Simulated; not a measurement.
Initial-state core-level shifts of the californium ion Cf2+ when its valence configuration changes from [Rn] 5f10. Calculated with a radial shooting solver on a logarithmic mesh with Libxc functionals: scalar-relativistic Kohn-Sham, PBE, spin-unpolarised, spherical densities, finite nucleus; Fermi nuclear charge, rms radius 5.84 fm (estimated from 0.836 A^(1/3) + 0.57 fm). Shifts are changes of the shell-averaged eigenvalues in eV (positive: less bound); the change of the density at the nucleus, which sets a Mossbauer isomer shift, is in e/bohr^3, on a base of 1.149e+07.

valence               2s       3s       4s       6p  density at nucleus
5f9 7p1           -8.597   -8.874   -8.833   -5.925                +146
5f9 6d1           -5.368   -5.684   -5.645   -2.854                +132
5f8 6d2          -11.103  -11.796  -11.692   -5.643                +281
5f9 7s0.5 7p0.5   -7.808   -8.089   -8.047   -5.164                +339
5f8 7s0.5 7p1.5  -17.133  -17.751  -17.630  -11.149                +543
5f7 7s0.5 7p2.5  -27.016  -28.030  -27.784  -17.079                +777
5f9 7s1           -7.011   -7.296   -7.252   -4.391                +527
5f7 7s1.5 7p1.5  -25.523  -26.540  -26.292  -15.705               +1262
5f8 7s2          -14.792  -15.419  -15.293   -8.935               +1176

Timing: 10 timed runs behind this took 0.19 to 0.21 s of wall time each (median 0.19 s), on one thread (processor not recorded).
